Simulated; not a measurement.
The gradient vanishes at this geometry of [SH2(CH3)]+.

```xyz
7

S      0.2561     0.0000    -0.9249
C     -0.1998     0.0000     0.8296
H     -1.2993     0.0000     0.8083
H      0.1854    -0.9202     1.2800
H      0.1854     0.9202     1.2800
H     -0.6599     0.0000    -1.9129
H      1.5321     0.0000    -1.3601
```
Charge +1, spin multiplicity 1.

Question: A frequency calculation with PBE/def2-TZVP, restricted follows. What does it show?

Answer: First-order saddle, 893i cm⁻¹. Modes (cm⁻¹): 893i, 70, 563, 631, 989, 1013, 1106, 1311, 1378, 1411, 2634, 2690, 2999, 3103, 3139. The lowest imaginary mode moves mainly H6, H7. Stepping along it and relaxing lowers the energy by 113.9 kJ/mol: the bonds are kept, in a shape that is pyramidal, angles summing to 293° (that point against this one: sorted bond angles differing by up to 23°; H–C–S–H torsions 47/48/74/169° against 0/62/118/180°), and the point group is then Cs (minimum).
